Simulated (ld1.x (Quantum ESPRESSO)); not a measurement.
Pseudopotential generation for Ni: TM, LDA (PZ), scalar-relativistic.

ld1.x (Quantum ESPRESSO) 7.5 input, shortened:

```
&input
   title='Ni', zed=28., rel=1, dft='PZ', iswitch=3,
   config='[Ar] 3d8 4s1.5 4p0'
 /
 &inputp
   pseudotype=2, tm=.true., lloc=2,
   nlcc=.false.
 /
3
3S  1  0   2.00   0.00  1.00  1.00  0.0
3P  2  1   6.00   0.00  1.20  1.20  0.0
3D  3  2   8.00   0.00  1.00  1.00  0.0
 &test
   configts(1)='3s2 3p6 3d8 4s1.5 4p0'
 /
```

Occupied shells without a wave of their own: 4s. They enter only through the test configuration that unscreens the potential.

All-electron outer shells of the reference configuration (LDA (PZ), scalar-relativistic, ld1.x):

```tsv
shell	level (eV)	outermost node (bohr)	outermost maximum (bohr)
2p	-848.50	–	0.16
3s	-114.89	0.30	0.64
3p	-75.65	0.27	0.65
3d	-13.50	–	0.63
4s	-9.56	0.92	2.15
4p	-4.40	1.00	2.84
```

Task: Estimate the cutoffs (Ry, on a coarse ladder) from which the occupation-weighted sum of valence levels, in a spherical-Bessel basis at the reference potential, stays within 10 and 1 mRy of its value at 400 Ry.

Result: 230 Ry and over 300 Ry.

Task: What does a ghost test show?

Result: No extra level below or beside the all-electron valence levels (s, p, d, f tested).

Task: Tests: 3s2 3p6 3d8 4s2 4p0; 3s2 3p6 3d8 4s1 4p0; 3s2 3p6 3d8 4s0 4p0; 3s2 3p6 3d9 4s1 4p0; 3s2 3p6 3d7 4s0 4p0; 3s2 3p6 3d8.5 4s1.5 4p0; 3s2 3p6 3d6 4s0 4p0. Which has the largest error in its energy relative to the reference configuration, and how large is it?

Result: 3s2 3p6 3d6 4s0 4p0, with -3636 meV (all-electron minus pseudo) on +119.08 eV.

Time and hardware: the calculation behind this took 2.6 s of wall time on one thread (processor not recorded).
